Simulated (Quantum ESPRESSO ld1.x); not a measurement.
All-electron atom: Np63+ in [Ar] 3d10 4s2. All-electron calculation, Dirac Kohn-Sham, LDA (Slater exchange, Perdew-Zunger correlation), spin-unpolarised, spherical densities, point nucleus. Program: ld1.x of Quantum ESPRESSO 7.5.

Normalised radial functions P(r) = r R(r) (large component), r in bohr:

r,2p1/2,2p3/2,4s1/2
0.0006084,0.1353,0.0090,0.2556
0.0006806,0.1487,0.0111,0.2752
0.0007673,0.1648,0.0139,0.2975
0.0008652,0.1828,0.0173,0.3211
0.0009677,0.2017,0.0213,0.3444
0.001091,0.2244,0.0265,0.3706
0.00123,0.2501,0.0330,0.3980
0.001376,0.2772,0.0405,0.4245
0.001551,0.3100,0.0503,0.4537
0.001749,0.3473,0.0625,0.4836
0.001956,0.3868,0.0764,0.5116
0.002206,0.4348,0.0947,0.5415
0.002487,0.4897,0.1171,0.5705
0.002782,0.5480,0.1427,0.5962
0.003137,0.6192,0.1759,0.6214
0.003537,0.7004,0.2165,0.6431
0.003956,0.7867,0.2622,0.6591
0.00446,0.8917,0.3211,0.6703
0.005029,1.0111,0.3921,0.6736
0.005625,1.1371,0.4712,0.6680
0.006342,1.2890,0.5716,0.6506
0.00715,1.4597,0.6905,0.6193
0.007998,1.6370,0.8203,0.5757
0.009017,1.8467,0.9816,0.5115
0.01017,2.0767,1.1679,0.4275
0.01137,2.3087,1.3654,0.3301
0.01282,2.5735,1.6030,0.2051
0.01446,2.8510,1.8665,0.0595
0.01617,3.1160,2.1336,-0.0927
0.01823,3.3985,2.4381,-0.2688
0.02056,3.6688,2.7540,-0.4513
0.02299,3.8984,3.0500,-0.6185
0.02592,4.1054,3.3553,-0.7817
0.02923,4.2560,3.6319,-0.9129
0.03269,4.3308,3.8472,-0.9907
0.03686,4.3260,4.0127,-1.0088
0.04156,4.2224,4.0916,-0.9431
0.04649,4.0316,4.0724,-0.7957
0.05241,3.7288,3.9425,-0.5423
0.0591,3.3358,3.6977,-0.1989
0.0661,2.9067,3.3734,0.1810
0.07453,2.4082,2.9428,0.6123
0.08403,1.9033,2.4561,1.0121
0.09399,1.4568,1.9844,1.2966
0.106,1.0330,1.4970,1.4414
0.1195,0.6855,1.0618,1.3665
0.1336,0.4371,0.7242,1.0747
0.1507,0.2491,0.4461,0.5394
0.1699,0.1293,0.2522,-0.1627
0.19,0.0638,0.1357,-0.8727
0.2143,0.0267,0.0629,-1.5657
0.2416,0.0098,0.0259,-2.0636
0.2702,0.0034,0.0100,-2.2748
0.3046,0.0009,0.0031,-2.2101
0.3435,0.0002,0.0008,-1.8962
0.3842,0.0000,0.0002,-1.4726
0.4332,0.0000,0.0000,-0.9949
0.4884,0.0000,0.0000,-0.5884
0.5463,0.0000,0.0000,-0.3166
0.6159,0.0000,0.0000,-0.1401
0.6945,0.0000,0.0000,-0.0521
0.7768,0.0000,0.0000,-0.0174
0.8758,0.0000,0.0000,-0.0044

2p1/2: eigenvalue -25429 eV, 0 radial nodes, <r> = 0.0448 bohr, 90 % of the charge inside 0.0760 bohr. 2p3/2: eigenvalue -21369 eV, 0 radial nodes, <r> = 0.0551 bohr, 90 % of the charge inside 0.0896 bohr. 4s1/2: eigenvalue -4644.6 eV, 3 radial nodes at r = 0.0151, 0.0628, 0.165 bohr, <r> = 0.280 bohr, 90 % of the charge inside 0.397 bohr.

Timing: the calculation behind this needed 0.7 s on one thread (processor not recorded).
